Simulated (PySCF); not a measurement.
Isomers of [C6H9O2]+ (charge +1), one GFN2-xTB conformer each. Single-point energies are computed at CAM-B3LYP/def2-SVPD (PySCF, gas phase, no added dispersion term), electronic only.

Problem. Rank them by CAM-B3LYP/def2-SVPD energy, lowest first (kcal/mol).
A. `[CH2:1]=[C:2]1[CH+:3][CH2:4][C@H:5]([O:6][CH3:7])[O:8]1` (charge +1) with C4–C5–O6–C7 165°, C1–C2–C3–C4 179°, C2–C3–C4–C5 7°, C3–C4–C5–O6 107°, C4–C5–O8–C2 13°
B. `[CH3:1][O:2][C:3]1=[CH:4][CH2:5][O:6][CH2:7][CH+:8]1` (charge +1) with C1–O2–C3–C4 7°, C3–C4–C5–O6 17°, C4–C5–O6–C7 -51°, C5–O6–C7–C8 50°, O6–C7–C8–C3 -15°

Solution. A (0.0), B (1.7).

Neighbours under 5.0 kcal/mol apart (C=C1[CH+]C[C@H](OC)O1 and COC1=CCOC[CH+]1) can change places with a better method, another conformer or zero-point energy. GFN2-xTB itself gives, in the same order: 1.3, 0.0. GFN2-xTB puts COC1=CCOC[CH+]1 lowest instead.

Problem. Which frontier levels and rotational constants go with these structures?

Solution. 
```tsv
SMILES	HOMO (eV, CAM-B3LYP/def2-SVPD)	LUMO (eV)	A, B, C (MHz)
C=C1[CH+]C[C@H](OC)O1	-13.69	-8.25	4155, 1548, 1241
COC1=CCOC[CH+]1	-13.60	-7.77	4768, 1457, 1168
```

Problem. As an exercise, what shares would exp(−E/RT) give at 298.15 K from these electronic energies alone (no entropy, no degeneracies)?

Solution. RT = 0.592 kcal/mol: C=C1[CH+]C[C@H](OC)O1 94.9 %, COC1=CCOC[CH+]1 5.1 %.

Of two timed runs behind this (TDDFT CAM-B3LYP/def2-SVPD; inputs of 17 atoms), the shorter took 3.4 min of wall time and the longer 3.6 min, on one thread of Intel Xeon at 2.5 GHz. The hosts were shared, so the times are rough.
